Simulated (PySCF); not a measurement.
methylammonium (CH6N), SMILES [NH3+]C, charge +1. Heavy atoms are numbered as in [CH3:1][NH3+:2]. Hydrogens are named by the atom that carries them.

Geometry optimised at PBE0-D3(BJ)/def2-TZVP.

Calculation: PBE0/def2-TZVPD run with PySCF.

Atomic charges (e), one atom of each kind:

| atom | IAO | meta-Löwdin |
|---|---|---|
| C1 (CH3) | -0.34 | -0.25 |
| N2 (NH3) | -0.34 | -0.21 |
| H on C1 | 0.21 | 0.17 |
| H on N2 | 0.35 | 0.31 |
